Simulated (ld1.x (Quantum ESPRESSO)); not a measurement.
## Pseudopotential generation for caesium: TM, PBE, scalar-relativistic.

| Item | Value |
| --- | --- |
| Element | caesium (Cs) |
| Generator | ld1.x (Quantum ESPRESSO) 7.5 |
| Type | norm-conserving Troullier–Martins (Kleinman–Bylander form) |
| Functional | PBE |
| Relativity | scalar-relativistic |
| Frozen core | [Kr] 4d10 |
| Valence charge | 9 |
| Reference configuration | 5s2 5p6 5d0 6s1 6p0 |
| Partial waves | 5s (bound): rc 1.55 bohr; 5p (bound): rc 2.15 bohr; 5d (bound, empty): rc 4.20 bohr |
| Local potential | the d channel |
| Core correction | Bessel-smoothed model core, default radius (core density twice the valence density) |

Occupied shells without a wave of their own: 6s. They enter only through the test configuration that unscreens the potential, and ld1.x also counts them in the model core charge.

All-electron outer shells of the reference configuration (PBE, scalar-relativistic, ld1.x):

| shell | level (eV) | outermost node (bohr) | outermost maximum (bohr) |
| --- | --- | --- | --- |
| 4p | -160.81 | 0.36 | 0.67 |
| 4d | -74.25 | 0.33 | 0.72 |
| 5s | -26.73 | 0.82 | 1.54 |
| 5p | -13.52 | 0.89 | 1.79 |
| 6s | -2.09 | 2.11 | 4.80 |
| 6p | -0.74 | 2.61 | 6.72 |
| 5d | -0.38 | 1.06 | 3.51 |

Is a potential produced?

No. ld1.x (Quantum ESPRESSO) 7.5 stopped with "run_pseudo: Errors in PS-KS equation": the pseudo-atom solver did not find the valence states with the expected number of nodes, which is the usual sign of a ghost state. Before that it printed "Warning: n=2, l=0 expected 1 nodes, found 2".

Cost: the run behind this lasted 0.5 s of wall time on one thread (processor not recorded).
